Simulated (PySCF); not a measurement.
ClPb (SMILES [Cl][Pb+]), charge +1, singlet, geometry from GFN2-xTB (such geometries of metal compounds can be far from the true shape) (core potentials on Pb).

The PySCF input:
```python
from pyscf import gto, scf

mol = gto.Mole()
mol.atom = '''
    Pb   -0.000000   -0.000000   -0.407720
    Cl    0.000000    0.000000    1.966650
'''
mol.basis = 'def2-qzvp'
mol.ecp = {'Pb': 'def2-qzvp'}
mol.charge = 1
mol.spin = 0
mol.verbose = 4
mol.build()

mf = scf.RHF(mol)
mf = mf.density_fit(auxbasis='def2-universal-jkfit')
mf.kernel()
mf.analyze()
```

Q: What HOMO energy does DF-HF/def2-QZVP (PySCF) give?

A: -17.24 eV

Q: What number of basis functions does DF-HF/def2-QZVP give?

A: 152

Q: Predict the nuclear repulsion energy from DF-HF/def2-QZVP.

A: 83.3536 Eh

Q: Predict the total energy from DF-HF/def2-QZVP.

A: -651.1758 Eh

Q: Give the HOMO-LUMO gap at the level DF-HF/def2-QZVP.

A: 11.24 eV
